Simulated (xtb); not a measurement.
The aim was a calculation of C2HCl3, charge -1, doublet, at a GFN2-xTB geometry (a state made from the parent by changing its charge; the spin is typed, not shown lowest), atoms displaced at random by about 0.06 Å a coordinate with GFN2-xTB in xtb.

Input for xtb:
```
$ xtb mol.xyz --gfn 2 --chrg -1 --uhf 1 --ohess --alpb toluenne --json

# file mol.xyz
6

Cl     2.31643280     0.55503483     0.14447241
C      0.97144689    -0.55991247    -0.09405279
C     -0.26737618    -0.35011145     0.40971489
Cl    -1.19171687     1.48658931    -0.42212963
Cl    -1.42904528    -1.57072967     0.08662666
H      1.41064812    -1.57989813    -0.44591270
```

It wrote (shortened):

```
   ID    Z sym.   atoms
    1   17 Cl     1, 4, 5
    2    6 C      2, 3
    3    1 H      6

           -------------------------------------------------
          |                Calculation Setup                |
           -------------------------------------------------

########################################################################
[ERROR] Program stopped due to fatal error
-2- Could not setup defaults
-1- solv_model_loadInternalParam: solvent: 'toluenne' is not parametrized
########################################################################
```

Question: Why isn't this the intended calculation, and what should change?

Answer: The solvent name is misspelt. The program stops before any SCF cycle: `-1- solv_model_loadInternalParam: solvent: 'toluenne' is not parametrized`. Mend: a solvent from the ALPB list, or none as in the mended run.
```diff
-$ xtb mol.xyz --gfn 2 --chrg -1 --uhf 1 --ohess --alpb toluenne --json
+$ xtb mol.xyz --gfn 2 --chrg -1 --uhf 1 --ohess --json
```
The mended run converges to -18.59455 Eh.
